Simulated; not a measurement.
Reactions of `C[O][In]([F])[F]`.

Computed with an electronic-structure code on PBE0-D4/def2-TZVP structures; ΔE is electronic, products minus reactants. CCSD(T)/CBS is the MP2 limit (def2-TZVPP, def2-QZVPP) plus CCSD(T) − MP2 in def2-TZVPP, frozen cores. This one scheme is used for every species. DFT in def2-TZVPP. B3LYP here is the variant with VWN-RPA as its local correlation; programs differ in this. def2 core potentials past Kr. For Ge, In, Se, Ti outer-core shells are correlated without core-valence functions, which leaves a few kJ/mol of doubt a bond. Scalar relativity is left out up to krypton. One conformer a species, not always the lowest.

```
                                                                                       reaction  CCSD(T)/CBS(def2) (kJ/mol)
                                  `C[O][In]([F])[F]` + `CCCCO` → `C[CH2][In]([F])[F]` + `COCCO`                           ?
                `C[O][In]([F])[F]` + `[NH2][Zn][CH2]F` → `C[O][In]([NH2])[F]` + `F[CH2][Zn][F]`                         -38
                                    `C[O][In]([F])[F]` + `C[SeH]` → `C[Se][In]([F])[F]` + CH₃OH                           ?
          `C[O][In]([F])[F]` + `[OH][In]([OH])[SH]` → `C[O][In]([F])[SH]` + `[OH][In]([OH])[F]`                         -10
                                `C[O][In]([F])[F]` + `CC(F)Cl` → `C[O][In]([F])[Cl]` + `CC(F)F`                         -74
                                           `C[O][In]([F])[F]` + H–F → `[F][In]([F])[F]` + CH₃OH                         -19
          `C[O][In]([F])[F]` + `[OH][In]([Cl])[Cl]` → `C[O][In]([Cl])[Cl]` + `[OH][In]([F])[F]`                           ?
                   `C[O][In]([F])[F]` + `S[SiH2][GeH3]` → `[F][In]([F])[SH]` + `CO[SiH2][GeH3]`                        -104
`C[O][In]([F])[F]` + `[OH][Ti]([F])([SH])[Cl]` → `[OH][In]([F])[F]` + `C[O][Ti]([F])([SH])[Cl]`                         -32
              `C[O][In]([F])[F]` + `[CH3][GeH2][Se]C` → `C[Se][In]([F])[F]` + `C[O][GeH2][CH3]`                         -71
```

Q: Fill in the missing values. (Best estimate.)

A: The calculation gave: `C[O][In]([F])[F]` + `CCCCO` → `C[CH2][In]([F])[F]` + `COCCO`: +34.4 kJ/mol; `C[O][In]([F])[F]` + `C[SeH]` → `C[Se][In]([F])[F]` + CH₃OH: -102.7 kJ/mol; `C[O][In]([F])[F]` + `[OH][In]([Cl])[Cl]` → `C[O][In]([Cl])[Cl]` + `[OH][In]([F])[F]`: -2.5 kJ/mol.

Largest T1 diagnostic: 0.025, for `[OH][Ti]([F])([SH])[Cl]`, so its coupled-cluster energy is less sure.

Wall times of runs on species here (2 to 15 atoms): PBE0-D4/def2-TZVPP single point (28 runs), 0.15 to 8.5 s each on 2 to 4 threads, plus one NVIDIA H100 GPU for one of the runs; PBE0-D4/def2-TZVP relaxation (28 runs), 0.76 s to 2.4 min each on 2 to 4 threads, plus one NVIDIA H100 GPU for 4 of the runs; CCSD(T)/def2-QZVPP single point (2 runs), 0.75 to 87 s each on 2 threads; PBE0-D4/def2-TZVP vibrational analysis (25 runs), 1.2 s to 7.1 min each on 2 to 4 threads, plus one NVIDIA H100 GPU for one of the runs. They ran on various AMD EPYC, Arm Neoverse and Intel Xeon processors (where recorded). Some hosts and some GPUs were shared, so the times are rough. The program was a development build.
